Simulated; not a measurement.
Two members of one family (Series AuX(NCMe)), computed with an electronic-structure code in the gas phase; def2 core potentials for Au, no spin–orbit coupling. The two geometries come from different levels. Binding counts from free atoms in the multiplicity of their measured ground term, without zero-point energy. Names give formal oxidation states. A dash marks a value that wasn't run or was left out as unsound. The structures are stationary points that may keep the symmetry of their start. Remarks come from the PBE and PBE0 runs and from stability tests at other levels; not every state was tested. HOMO above LUMO (over both spins in singlets and doublets, within one spin in higher multiplets; at PBE or PBE0), or a gap under 0.15 eV within one spin, warns that the state may not be the lowest or that an electron is smeared out.

First: Au(NCMe)H (singlet, charge 0, B3LYP-D4/def2-SVP geometry).

```xyz
8

Au    2.663   -1.304   -0.339
N     0.771   -0.374   -0.093
C    -0.260    0.130    0.037
C    -1.559    0.764    0.198
H    -2.359    0.018    0.072
H    -1.686    1.557   -0.553
H    -1.639    1.206    1.203
H     4.067   -1.997   -0.526
```

```
              level  HOMO (eV)  LUMO (eV)  gap (eV)  vertical IE (eV)  vertical triplet (eV)  binding per atom (eV)
   PBE-D4/def2-TZVP      -5.47      -1.57      3.90              8.82                   4.86                   3.99
  BLYP-D4/def2-TZVP      -5.37      -1.46      3.91                 –                      –                   3.91
r2SCAN-D4/def2-TZVP      -5.66      -1.32      4.33              8.78                   4.89                   3.88
 B3LYP-D4/def2-TZVP      -6.27      -0.84      5.43                 –                      –                   3.87
 PBE0-D4/def2-TZVPD      -6.41      -0.62      5.79                 –                      –                   3.87
```

Metal–donor distances: 1 × N 2.12 Å, 1 × H 1.58 Å.

Second: Au(NCMe)F (singlet, charge 0, PBE0-D4/def2-SVP geometry).

```xyz
8

Au    1.569    1.966   -1.224
N     0.481    0.609   -0.374
C    -0.165   -0.204    0.129
C    -0.976   -1.221    0.760
H    -0.379   -2.132    0.918
H    -1.837   -1.465    0.123
H    -1.340   -0.862    1.733
F     2.646    3.309   -2.067
```

Estimate the same table for the second.


```
              level  HOMO (eV)  LUMO (eV)  gap (eV)  vertical IE (eV)  vertical triplet (eV)  binding per atom (eV)
   PBE-D4/def2-TZVP      -6.12      -1.78      4.34              9.57                   5.08                   4.14
  BLYP-D4/def2-TZVP      -6.02      -1.68      4.34                 –                      –                   4.03
r2SCAN-D4/def2-TZVP      -6.35      -1.57      4.78              9.62                   5.14                   4.00
 B3LYP-D4/def2-TZVP      -7.25      -1.10      6.15                 –                      –                   3.96
 PBE0-D4/def2-TZVPD      -7.42      -0.89      6.53                 –                      –                   3.98
```

Metal–donor distances: 1 × N 1.94 Å, 1 × F 1.92 Å. Remarks: gap within one spin near zero at PBE or PBE0 (+1 doublet).

Cost: 24 timed runs behind this (inputs of 8 atoms) took 1.5 to 50 s of wall time each (median 3.1 s), on 4 threads of Arm Neoverse V1 or Arm Neoverse V2. Among them: BLYP-D4/def2-TZVP single point (2 runs), 1.5 to 1.6 s each; B3LYP-D4/def2-TZVP single point (2 runs), 2 to 2.1 s each; PBE-D4/def2-TZVP single point (6 runs), 1.5 to 31 s each; PBE0-D4/def2-SVP relaxation, 8 s; B3LYP-D4/def2-SVP relaxation, 11 s; r2SCAN-D4/def2-TZVP single point (6 runs), 2.7 to 50 s each. Launch command: `dft run in.yaml --threads 4 --pin off --events-out ev --progress --plain --max-ram 3916MiB`. The times give a sense of scale, and aren't a controlled comparison. The hosts were shared, so the times are rough. The program was a development build.
